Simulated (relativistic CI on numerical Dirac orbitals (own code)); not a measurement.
# Electric-dipole lines of Fm25+

Method of calculation: Dirac-Coulomb-Breit CI, separate exchange-only KLI orbitals for each configuration, model QED, unscaled Slater integrals (own radial code, finite nucleus).

Configurations in the expansion (outside the closed core [Kr] 4d10 4f14): 5s²5p⁶5d⁷, 5s²5p⁶5d⁶5f, 5s²5p⁵5d⁸, 5s²5p⁴5d⁹, 5s²5p⁶5d⁶6s, 5s²5p⁶5d⁶5g, 5s5p⁶5d⁸, 5s²5p⁶5d⁶6p, 5s²5p⁶5d⁵6s², 5s²5p⁶5d⁵5f6s, 5p⁶5d⁹, 5s²5p⁶5d⁶6d, 5s²5p⁶5d⁵6p², 5s²5p⁶5d⁶7s, 5s5p⁵5d⁹, 5s5p⁶5d⁶6s². Levels of other configurations are missing.

| λ vac (Å) | Lower | Upper | A (s⁻¹) | E lower (cm⁻¹) | E upper (cm⁻¹) |
| --- | --- | --- | --- | --- | --- |
| 76.295 | 5s²5p⁶5d⁷ ²H9/2 [5] | 5s²5p⁶5d⁶5f ⁴G°9/2 [198] | 7.37e+10 | 151044 | 1461754 |
| 76.427 | 5s²5p⁶5d⁷ ⁴F7/2 [4] | 5s²5p⁶5d⁶5f ²F°7/2 [176] | 5.22e+10 | 134023 | 1442461 |
| 76.591 | 5s²5p⁶5d⁷ ⁴P5/2 [7] | 5s²5p⁶5d⁶5f ⁴F°7/2 [199] | 9.66e+10 | 156676 | 1462308 |
| 76.709 | 5s²5p⁶5d⁷ ⁴F7/2 [4] | 5s²5p⁶5d⁶5f ⁴F°9/2 [174] | 4.49e+10 | 134023 | 1437649 |
| 77.319 | 5s²5p⁶5d⁷ ⁴P5/2 [7] | 5s²5p⁶5d⁶5f ⁴P°5/2 [185] | 8.59e+10 | 156676 | 1450021 |
| 77.434 | 5s²5p⁶5d⁷ ²H9/2 [5] | 5s²5p⁶5d⁶5f ²F°7/2 [176] | 7.42e+10 | 151044 | 1442461 |
| 77.697 | 5s²5p⁶5d⁷ ⁴F7/2 [4] | 5s²5p⁶5d⁶5f ⁴H°9/2 [158] | 6.28e+10 | 134023 | 1421078 |
| 77.821 | 5s²5p⁶5d⁷ ⁴F7/2 [4] | 5s²5p⁶5d⁶5f ²D°5/2 [154] | 6.83e+10 | 134023 | 1419017 |
| 77.904 | 5s²5p⁶5d⁷ ²H9/2 [5] | 5s²5p⁶5d⁶5f ⁴H°11/2 [170] | 1.05e+11 | 151044 | 1434679 |
| 77.972 | 5s²5p⁶5d⁷ ⁴F9/2 [1] | 5s²5p⁶5d⁶5f ²I°11/2 [52] | 1.24e+11 | 0 | 1282510 |
| 78.018 | 5s²5p⁶5d⁷ ²H11/2 [9] | 5s²5p⁶5d⁶5f ²K°13/2 [187] | 1.18e+11 | 170535 | 1452299 |
| 78.148 | 5s²5p⁶5d⁷ ²D5/2 [3] | 5s²5p⁵5d⁸ ²G°7/2 [68] | 5.95e+10 | 37984 | 1317604 |
| 78.241 | 5s²5p⁶5d⁷ ²D5/2 [3] | 5s²5p⁶5d⁶5f ²F°5/2 [66] | 6.98e+10 | 37984 | 1316088 |
| 78.858 | 5s²5p⁶5d⁷ ⁴F9/2 [1] | 5s²5p⁶5d⁶5f ⁴F°9/2 [47] | 6.09e+10 | 0 | 1268108 |
| 78.920 | 5s²5p⁶5d⁷ ²H11/2 [9] | 5s²5p⁶5d⁶5f ⁴F°9/2 [174] | 5.14e+10 | 170535 | 1437649 |
| 79.027 | 5s²5p⁶5d⁷ ⁴F9/2 [1] | 5s²5p⁶5d⁶5f ⁴F°9/2 [45] | 4.07e+10 | 0 | 1265384 |
| 80.194 | 5s²5p⁶5d⁷ ⁴F9/2 [1] | 5s²5p⁶5d⁶5f ⁴F°7/2 [42] | 6.20e+10 | 0 | 1246969 |
| 81.881 | 5s²5p⁶5d⁷ ⁴F9/2 [1] | 5s²5p⁶5d⁶5f ²G°7/2 [34] | 4.01e+10 | 0 | 1221286 |
| 85.395 | 5s²5p⁶5d⁷ ⁴F9/2 [1] | 5s²5p⁵5d⁸ ⁴D°7/2 [25] | 3.88e+10 | 0 | 1171034 |
| 87.103 | 5s²5p⁶5d⁷ ⁴F9/2 [1] | 5s²5p⁵5d⁸ ⁴F°9/2 [22] | 2.49e+10 | 0 | 1148071 |

Terms are leading LS components. Brackets give the number of a level in order of energy, since labels repeat. The list gives strong lines, with weight on those to low levels, without lines whose two gauges differ by over a factor of 2.5, among the lowest 200 of 2878 levels, so that lines to higher ones, which can be the strongest, are missing. Levels whose partners in the same complex of configurations lie outside the list can be far off, and so can their lines. Rates are taken at the computed energies, electric ones in the length gauge.

At this charge energies of transitions that change n are usually good to better than 1 %, and those within a shell (Δn = 0) to a few per cent. Terms inside the open d or f shell come out 10 to 20 % too wide with unscaled integrals.

LS names give the leading component of a level, which can be under half, so a name can repeat, a term be missing and a line seem to break the LS rules.

Timing: the run behind this took 1.7 s on one thread (processor not recorded).
